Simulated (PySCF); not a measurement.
One of the candidates below gave these computed data.

All candidates are C7H5N.

| technique | computed result |
| --- | --- |
| UV, strongest line | among the 6 lowest singlet transitions: S2 at 4.39 eV (283 nm, f = 0.592) [TDDFT PBE0/def2-SVPD] |
| Rotational structure | rotational constants A, B, C: 3.072, 1.512, 1.013 GHz [GFN2-xTB] |
| Triplet | lowest triplet excitation (Tamm–Dancoff): 2.35 eV [TDA PBE0/def2-SVPD] |
| Polarisability | 103.3 au [PBE0/def2-SVPD] |
| UV, first state | lowest singlet excitation: 3.82 eV (325 nm, f = 0.001) [TDDFT PBE0/def2-SVPD] |
| Dipole | 1.58 D [PBE0/def2-SVPD] |
| 1H NMR | chemical shifts (computed TMS as zero) by class: 7.95 (1 H), 6.29 (1 H), 5.81 (1 H), 3.15 (1 H), 2.86 (1 H) ppm [GIAO PBE0/pcSseg-1] |
| 13C NMR | chemical shifts (computed TMS as zero) by class: 150.1 (1 C), 133.2 (1 C), 131.9 (1 C), 95.2 (1 C), 89.6 (1 C), 88.0 (1 C), 79.8 (1 C) ppm [GIAO PBE0/pcSseg-1] |
| NMR, other nuclei | isotropic shieldings of nuclei other than C and H, by class: -144 (1 N) ppm [GIAO PBE0/pcSseg-1] |

Electronic properties: PySCF, gas phase, density fitting. Levels stand in brackets. One conformer (not necessarily the lowest) at the GFN2-xTB geometry, without solvent, vibrations or thermal averaging. Each NMR value is the plain mean over a class of atoms that symmetry, rotation or inversion makes alike.

Task: Which candidate is it?
A. `C#C/C=C\C=C/C#N`
B. `C#Cc1ccncc1`
C. `C#CC(C#C)=NC=C`
D. `C#CC(=C)/C=C\C#N`

Result: C. It is `C#CC(C#C)=NC=C`. Numbering: `[CH:1]#[C:2][C:3]([C:4]#[CH:5])=[N:6][CH:7]=[CH2:8]`. Its formula, C7H5N, gives 6 degrees of unsaturation: 0 rings and 6 π bonds in the structure found. 7 carbons fall into 7 classes; from least to most shielded: vinylic carbon bearing nitrogen [C7] (150.1 ppm), terminal =CH2 carbon [C8] (133.2 ppm), imine carbon [C3] (131.9 ppm), terminal alkyne carbon [C1] (95.2 ppm), terminal alkyne carbon [C5] (89.6 ppm), alkyne carbon [C4] (88.0 ppm), alkyne carbon [C2] (79.8 ppm). Hydrogen classes from least to most shielded: 1 H on a vinylic carbon bearing nitrogen, C7 (7.95 ppm), 1 H on a terminal =CH2 carbon, C8 (6.29 ppm), 1 H on a terminal =CH2 carbon, C8 (5.81 ppm), 1 H on a terminal alkyne carbon, C1 (3.15 ppm), 1 H on a terminal alkyne carbon, C5 (2.86 ppm). The other shieldings belong to: -144 ppm, imine nitrogen [N6]. S1 is mainly HOMO−1→LUMO (weight 0.97); the largest Löwdin shares of the orbital it empties are 0.58 on the imine nitrogen, 0.11 on the vinylic carbon bearing nitrogen, 0.07 on the imine carbon and 0.05 on an alkyne carbon, of the orbital it fills 0.20 on the imine nitrogen, 0.18 on the imine carbon, 0.15 on the terminal =CH2 carbon and 0.10 on a terminal alkyne carbon. The optimised geometry has point group Cs and is an asymmetric top.

The others, at the same levels:
- `C#Cc1ccncc1` fails: it has 5 carbon classes against 7; its computed 13C shifts are 155.9 (2 C), 134.7 (1 C), 132.2 (2 C), 92.3 (1 C), 87.5 (1 C) ppm, 1H shifts are 9.00 (2 H), 7.55 (2 H), 3.04 (1 H) ppm and rotational constant A is 6.092 GHz (against 3.072 GHz).
- `C#CC(=C)/C=C\C#N` fails: its computed 13C shifts are 152.3 (1 C), 143.4 (1 C), 135.2 (1 C), 120.5 (1 C), 106.2 (1 C), 100.9 (1 C), 81.4 (1 C) ppm, 1H shifts are 6.69 (1 H), 6.29 (1 H), 6.09 (1 H), 5.46 (1 H), 3.17 (1 H) ppm and rotational constant A is 3.408 GHz (against 3.072 GHz).
- `C#C/C=C\C=C/C#N` fails: its computed 13C shifts are 154.3 (1 C), 147.3 (1 C), 124.8 (1 C), 121.2 (1 C), 106.4 (1 C), 102.7 (1 C), 84.3 (1 C) ppm, 1H shifts are 7.80 (1 H), 7.47 (1 H), 6.13 (1 H), 5.41 (1 H), 3.55 (1 H) ppm and lowest singlet excitation is 4.30 eV (288 nm, f = 0.661) (against 3.82 eV).

Each candidate is one conformer, not necessarily the lowest. Dipoles, sizes and rotational constants follow the conformer. The torsions of the flexible species, by atom-mapped SMILES:
- `[CH:1]#[C:2][C:3]([C:4]#[CH:5])=[N:6][CH:7]=[CH2:8]`: C3–N6–C7–C8 -179°
- `[CH:1]#[C:2][C:3](=[CH2:4])/[CH:5]=[CH:6]\[C:7]#[N:8]`: C2–C3–C5–C6 0°
- `[CH:1]#[C:2]/[CH:3]=[CH:4]\[CH:5]=[CH:6]/[C:7]#[N:8]`: C3–C4–C5–C6 180°

Cost: 7 timed runs behind this (inputs of 13 atoms) needed 14 to 39 s of wall time each (median 18 s), on one thread of Arm Neoverse V1 or Intel Xeon 6975P-C (where recorded). For example: PBE0/pcSseg-1 NMR shielding (4 runs), 14 to 18 s each; TDDFT PBE0/def2-SVPD (2 runs), 18 to 24 s each. Each time covers all that its run computed. Some hosts were shared with other jobs, which can slow a run.
